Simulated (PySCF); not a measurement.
Theory: coordinates at the GFN2-xTB level, GIAO PBE0/pcSseg-1 shieldings, in PySCF 2.14 (single conformer, averaged over atoms made equivalent by symmetry, fast rotation or ring inversion, non-relativistic, no solvent model).

Referencing at the same level of theory: ¹H (σ = 31.72 ppm), ¹³C (σ = 186.93 ppm) vs TMS. Shifts are as computed. Against solution values, carbons near 30 ppm lie about +3 ppm off and those near 130 ppm about +5 ppm; carbons on Cl a further +6 ppm. Of 1211 compounds with measured shifts, 218 miss one by over three times the rms of a fit or turn the order of signals round; such compounds aren't used in these exercises. Carbons bonded to Cl come out too deshielded. OH and NH positions are gas-phase values without hydrogen bonding to other molecules.

**Question.** Order these molecules by the shift of their most deshielded carbon-bound hydrogen, lowest δ first.
A. Nc1cccc(F)c1
B. CC(=O)/C=C(/Cl)OCF
C. C#Cc1pc(C)oc1C#N

**Answer.** C (3.82 ppm, hydrogen on a terminal alkyne carbon), B (6.17 ppm, hydrogen on an sp3 CH2 bonded to F and O), A (7.35 ppm, hydrogen on an aromatic CH).

**Question.** Order these molecules by the shift of their most deshielded carbon, lowest δ first.
A. C#Cc1pc(C)oc1C#N
B. Nc1cccc(F)c1
C. CC(=O)/C=C(/Cl)OCF

**Answer.** B (174.6 ppm, aromatic carbon bearing fluorine), C (195.5 ppm, ketone carbonyl carbon), A (210.7 ppm, substituted aromatic carbon next to the ring oxygen).

**Question.** How many ¹³C and ¹H signals does each give (equivalence by symmetry and fast rotation, but not about amide C–N or C=N bonds)? `Nc1cccc(F)c1`, `C#Cc1pc(C)oc1C#N`, `CC(=O)/C=C(/Cl)OCF`, `CC(C)/C(F)=C\C(=O)Cl`

**Answer.** Nc1cccc(F)c1: 6 C, 5 H; C#Cc1pc(C)oc1C#N: 7 C, 2 H; CC(=O)/C=C(/Cl)OCF: 5 C, 3 H; CC(C)/C(F)=C\C(=O)Cl: 5 C, 3 H.

Run times: 4 timed runs behind this (PBE0/pcSseg-1 NMR shielding; inputs of 14 to 17 atoms) took 20 to 93 s of wall time each, on one thread of Arm Neoverse N1 (where recorded). Some hosts were shared with other jobs, which can slow a run.
